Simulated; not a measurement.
The dysprosium ion Dy8+, 58 electrons, occupied as [Kr] 4d10 4f8 5s1 5p2 6s1 (not the ground configuration). All-electron calculation, Dirac Kohn-Sham, RPBE, spin-unpolarised, spherical densities, finite nucleus; open shells are shared between the two j in proportion to 2j + 1; Fermi nuclear charge, rms radius 5.2218 fm. Program: a radial shooting solver on a logarithmic mesh with Libxc functionals.

Radial electron density D(r) = 4 pi r^2 rho(r):

```
   r/bohr * D(r) (the largest magnitude, 117, reaches the edge; | marks zero)
 0.002097 |      *
 0.002422 |        *
 0.002797 |          *
  0.00323 |            *
 0.003731 |               *
 0.004309 |                  *
 0.004976 |                     *
 0.005747 |                         *
 0.006637 |                            *
 0.007665 |                                *
 0.008852 |                                   *
  0.01022 |                                      *
   0.0119 |                                        *
  0.01374 |                                          *
  0.01587 |                                         *
  0.01833 |                                        *
  0.02117 |                                       *
  0.02445 |                                     *
  0.02824 |                                     *
  0.03261 |                                     *
  0.03766 |                                        *
  0.04349 |                                            *
  0.05023 |                                                 *
  0.05801 |                                                     *
    0.067 |                                                      *
  0.07799 |                                                   *
  0.09007 |                                               *
    0.104 |                                          *
   0.1201 |                                         *
   0.1387 |                                           *
   0.1602 |                                              *
   0.1851 |                                                *
   0.2137 |                                            *
   0.2468 |                                    *
    0.285 |                           *
   0.3292 |                     *
   0.3802 |                     *
   0.4391 |                       *
   0.5111 |                        *
   0.5903 |                      *
   0.6817 |                 *
   0.7873 |           *
   0.9093 |       *
     1.05 |    *
    1.213 |  *
    1.401 | *
    1.617 |*
    1.868 |*
    2.157 *
    2.491 *
      2.9 *
     3.35 *
    3.869 *
    4.468 *
     5.16 *
```

D(r) has 4 maxima, at r = 0.0147, 0.0649, 0.181, 0.495 bohr, and minima at 0.0282, 0.119, 0.354 bohr, inside which lie 2.01, 11.20, 29.46 electrons.

Time and hardware: the calculation behind this took 0.21 s on one thread (processor not recorded).
